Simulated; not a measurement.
Reactions of CH₃BCl₂, SMILES `CB(Cl)Cl`.

Program: an electronic-structure code. Geometries: PBE0-D4/def2-TZVP. ΔE: electronic, gas phase. CCSD(T)/CBS is the MP2 limit (def2-TZVPP, def2-QZVPP) plus CCSD(T) − MP2 in def2-TZVPP, frozen cores. This one scheme is used for every species. For Se outer-core shells are correlated without core-valence functions, which leaves a few kJ/mol of doubt a bond. Scalar relativity is left out up to krypton. One conformer a species, not always the lowest.

**Question.** Order these by ΔE at CCSD(T)/CBS, lowest first. (An estimate is asked.)
A. `CB(Cl)Cl` + `CC(=O)[SeH]` → `C[Se]C(C)=O` + `ClBCl`
B. `CB(Cl)Cl` + H₂S → `SB(Cl)Cl` + CH₄
C. `CB(Cl)Cl` + CH₃NH₂ → `CNB(Cl)Cl` + CH₄
D. `CB(Cl)Cl` + `CC(=O)O` → `CB(Cl)OC(C)=O` + HCl

**Answer.** C (-129.3 kJ/mol), B (-61.5 kJ/mol), D (-13.8 kJ/mol), A (+54.8 kJ/mol).

Largest T1 diagnostic: 0.015, for `CC(=O)O`.

Wall-clock times of runs on species here: PBE0-D4/def2-TZVP vibrational analysis (10 runs), 1.5 s to 2.4 min each. They ran on 2 to 4 threads of various AMD EPYC and Arm Neoverse processors (where recorded). Some shared hosts; development build.
